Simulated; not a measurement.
Consider the substitution at a C–Ge bond: `C[O][GeH2][C]#N` + `BO` → `BOC#N` + `C[O][GeH3]`.

Calculated with an electronic-structure code (gas phase, PBE0-D4/def2-TZVP geometries, no zero-point term in ΔE). CCSD(T)/CBS adds triple-zeta CCSD(T) − MP2 to the extrapolated MP2 energy (def2 sets, frozen cores). This one scheme is used for every species. Functionals use def2-TZVPP. B3LYP here is the variant with VWN-RPA as its local correlation; programs differ in this. HSE06 is defined as in plane-wave codes. For Ge outer-core shells are correlated without core-valence functions, which leaves a few kJ/mol of doubt a bond. Scalar relativity is left out up to krypton. One conformer a species, not always the lowest.

`C[O][GeH2][C]#N`:

Cartesian coordinates in Å:
```
C 1.345 0.977 -0.595
O 0.791 -0.220 -0.093
Ge -0.936 -0.243 0.275
C -1.236 -2.030 0.909
N -1.461 -3.090 1.295
H 1.241 1.809 0.112
H 0.894 1.272 -1.551
H 2.410 0.803 -0.761
H -1.275 0.743 1.400
H -1.773 -0.021 -0.991
```

`BO`:

Cartesian coordinates in Å:
```
B -0.294 -0.298 0.046
O 0.201 0.901 -0.320
H -1.453 -0.493 -0.177
H 0.411 -1.118 0.570
H 1.135 1.008 -0.119
```

`BOC#N`:

Cartesian coordinates in Å:
```
B -0.712 0.124 -0.687
O -0.269 0.307 0.609
C 0.883 -0.105 1.015
N 1.899 -0.450 1.433
H -0.007 -0.436 -1.465
H -1.794 0.560 -0.905
```

`C[O][GeH3]`:

Cartesian coordinates in Å:
```
C -1.228 0.284 -0.544
O -0.605 -0.366 0.535
Ge 1.172 -0.330 0.612
H -2.308 0.164 -0.435
H -0.934 -0.143 -1.512
H -1.006 1.360 -0.564
H 1.742 -0.994 -0.657
H 1.528 -1.112 1.879
H 1.640 1.137 0.687
```

```json
{"level": "LDA (SPW92)", "ΔE (kJ/mol)": "98.6", "difference from CCSD(T)/CBS": "-33.7"}
{"level": "PBE-D4", "ΔE (kJ/mol)": "110.0", "difference from CCSD(T)/CBS": "-22.3"}
{"level": "revPBE-D4", "ΔE (kJ/mol)": "110.1", "difference from CCSD(T)/CBS": "-22.2"}
{"level": "BLYP-D4", "ΔE (kJ/mol)": "113.2", "difference from CCSD(T)/CBS": "-19.1"}
{"level": "B97M-V", "ΔE (kJ/mol)": "112.3", "difference from CCSD(T)/CBS": "-20.0"}
{"level": "PBE0-D4", "ΔE (kJ/mol)": "113.9", "difference from CCSD(T)/CBS": "-18.4"}
{"level": "B3LYP-D4", "ΔE (kJ/mol)": "115.8", "difference from CCSD(T)/CBS": "-16.5"}
{"level": "r2SCANh-D4", "ΔE (kJ/mol)": "116.1", "difference from CCSD(T)/CBS": "-16.2"}
{"level": "r2SCAN0-D4", "ΔE (kJ/mol)": "117.1", "difference from CCSD(T)/CBS": "-15.2"}
{"level": "HSE06-D4", "ΔE (kJ/mol)": "113.9", "difference from CCSD(T)/CBS": "-18.4"}
{"level": "BHLYP-D4", "ΔE (kJ/mol)": "119.6", "difference from CCSD(T)/CBS": "-12.7"}
{"level": "CAM-B3LYP-D4", "ΔE (kJ/mol)": "117.2", "difference from CCSD(T)/CBS": "-15.1"}
{"level": "ωB97X-V", "ΔE (kJ/mol)": "119.8", "difference from CCSD(T)/CBS": "-12.5"}
{"level": "ωB97M-V", "ΔE (kJ/mol)": "125.5", "difference from CCSD(T)/CBS": "-6.8"}
{"level": "B2PLYP", "ΔE (kJ/mol)": "123.9", "difference from CCSD(T)/CBS": "-8.4"}
{"level": "PBE-QIDH", "ΔE (kJ/mol)": "123.7", "difference from CCSD(T)/CBS": "-8.6"}
{"level": "BLYP", "ΔE (kJ/mol)": "112.4", "difference from CCSD(T)/CBS": "-19.9"}
{"level": "r2SCAN", "ΔE (kJ/mol)": "114.8", "difference from CCSD(T)/CBS": "-17.5"}
{"level": "PBE0", "ΔE (kJ/mol)": "113.2", "difference from CCSD(T)/CBS": "-19.1"}
{"level": "B3LYP", "ΔE (kJ/mol)": "114.7", "difference from CCSD(T)/CBS": "-17.6"}
{"level": "r2SCANh", "ΔE (kJ/mol)": "115.7", "difference from CCSD(T)/CBS": "-16.6"}
{"level": "r2SCAN0", "ΔE (kJ/mol)": "116.7", "difference from CCSD(T)/CBS": "-15.6"}
{"level": "HSE06", "ΔE (kJ/mol)": "113.2", "difference from CCSD(T)/CBS": "-19.1"}
{"level": "BHLYP", "ΔE (kJ/mol)": "117.8", "difference from CCSD(T)/CBS": "-14.5"}
{"level": "CAM-B3LYP", "ΔE (kJ/mol)": "116.3", "difference from CCSD(T)/CBS": "-16.0"}
{"level": "LC-ωPBE", "ΔE (kJ/mol)": "118.1", "difference from CCSD(T)/CBS": "-14.2"}
{"level": "RPA@PBE/def2-TZVPP", "ΔE (kJ/mol)": "130.8", "difference from CCSD(T)/CBS": "-1.5"}
{"level": "MP2/def2-SVP", "ΔE (kJ/mol)": "125.6", "difference from CCSD(T)/CBS": "-6.7"}
{"level": "CCSD/def2-SVP", "ΔE (kJ/mol)": "120.7", "difference from CCSD(T)/CBS": "-11.6"}
{"level": "CCSD(T)/def2-SVP", "ΔE (kJ/mol)": "120.3", "difference from CCSD(T)/CBS": "-12.0"}
{"level": "MP2/def2-TZVPP", "ΔE (kJ/mol)": "137.8", "difference from CCSD(T)/CBS": "5.5"}
{"level": "SCS-MP2/def2-TZVPP", "ΔE (kJ/mol)": "135.2", "difference from CCSD(T)/CBS": "2.9"}
{"level": "CCSD/def2-TZVPP", "ΔE (kJ/mol)": "131.9", "difference from CCSD(T)/CBS": "-0.4"}
{"level": "CCSD(T)/def2-TZVPP", "ΔE (kJ/mol)": "132.4", "difference from CCSD(T)/CBS": "0.1"}
{"level": "HF/def2-QZVPP", "ΔE (kJ/mol)": "118.6", "difference from CCSD(T)/CBS": "-13.7"}
{"level": "MP2/def2-QZVPP", "ΔE (kJ/mol)": "137.4", "difference from CCSD(T)/CBS": "5.1"}
{"level": "SCS-MP2/def2-QZVPP", "ΔE (kJ/mol)": "135.3", "difference from CCSD(T)/CBS": "3.0"}
{"level": "HF/CBS(def2)", "ΔE (kJ/mol)": "118.5", "difference from CCSD(T)/CBS": "-13.8"}
{"level": "MP2/CBS(def2)", "ΔE (kJ/mol)": "137.7", "difference from CCSD(T)/CBS": "5.4"}
{"level": "CCSD/CBS(def2)", "ΔE (kJ/mol)": "131.8", "difference from CCSD(T)/CBS": "-0.5"}
{"level": "CCSD(T)/CBS", "ΔE (kJ/mol)": "132.3", "difference from CCSD(T)/CBS": "0"}
```

Largest T1 diagnostic among the species: 0.016.

In def2-TZVPP, CCSD(T) changes the Hartree–Fock value by +12.9 kJ/mol (the triples alone add +0.5 kJ/mol) and MP2 changes it by +18.3 kJ/mol. At CCSD(T), def2-SVP lies −12.0 kJ/mol from the extrapolated value and def2-TZVPP +0.1 kJ/mol.

CCSD(T)/CBS has its own doubt, a few kJ/mol and more with outer-core shells, so smaller differences from it don't rank the levels.

Wall times of runs on species here (5 to 10 atoms): revPBE-D4/def2-TZVPP single point (4 runs), 0.55 to 2 s each; PBE0-D4/def2-TZVPP single point (4 runs), 0.65 to 2.5 s each; CAM-B3LYP-D4/def2-TZVPP single point (4 runs), 0.75 to 3.2 s each; r2SCAN0-D4/def2-TZVPP single point (4 runs), 1.3 to 3.4 s each; PBE0-D4/def2-TZVP relaxation (4 runs), 3.9 to 18 s each; PBE0-D4/def2-TZVP vibrational analysis (4 runs), 13 s to 2.3 min each. They ran on 2 to 4 threads of Arm Neoverse V1 (where recorded). Some hosts were shared with other jobs. The program was a development build.
